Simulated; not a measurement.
# C2H3AlN: where a starting geometry ends

The starting geometry of this gas-phase doublet was optimised with GFN2-xTB.

```yaml
atoms:
  - { symbol: C, position_ang: [0.1876, 0.9675, -0.5738] }
  - { symbol: C, position_ang: [-0.6636, 1.4671, -1.5454] }
  - { symbol: Al, position_ang: [1.1823, 0.5142, -2.4055] }
  - { symbol: N, position_ang: [1.1881, 0.3316, -0.4089] }
  - { symbol: H, position_ang: [2.0939, 1.6631, -2.9663] }
  - { symbol: H, position_ang: [-1.6654, 1.0409, -1.5250] }
  - { symbol: H, position_ang: [-0.7258, 2.5538, -1.5678] }
```

Q: Predict what it relaxes into with BLYP-D3(BJ)/def2-SVP.

A: 2 bonds break, leaving `N#C[CH2][AlH]`. Contacts that open: C1–Al3 (2.13 → 2.76 Å), Al3–N4 (2.00 → 3.59 Å).

The energy falls by 0.30 eV over 21 steps:

| step | E − E(last) (eV) |
| --- | --- |
| 1 | 0.303 |
| 3 | 0.147 |
| 5 | 0.112 |
| 8 | 0.104 |
| 10 | 0.102 |
| 12 | 0.095 |
| 14 | 0.084 |
| 17 | 0.001 |
| 19 | 0.000 |
| 21 | 0.000 |

Final geometry (Å):

```tsv
atom	x (Å)	y (Å)	z (Å)
C	0.2665	0.8676	-0.4101
C	-0.4640	1.3633	-1.5641
Al	0.7515	0.8415	-3.1221
N	0.9393	0.4137	0.4411
H	2.1391	1.6679	-3.1833
H	-1.4749	0.9147	-1.6242
H	-0.5603	2.4696	-1.5300
```

Frequencies at the end are all real (lowest 73 cm⁻¹). Open shells are spin-unrestricted. Run with an electronic-structure code, 66 s on 1 thread of Arm Neoverse V2 (shared host).
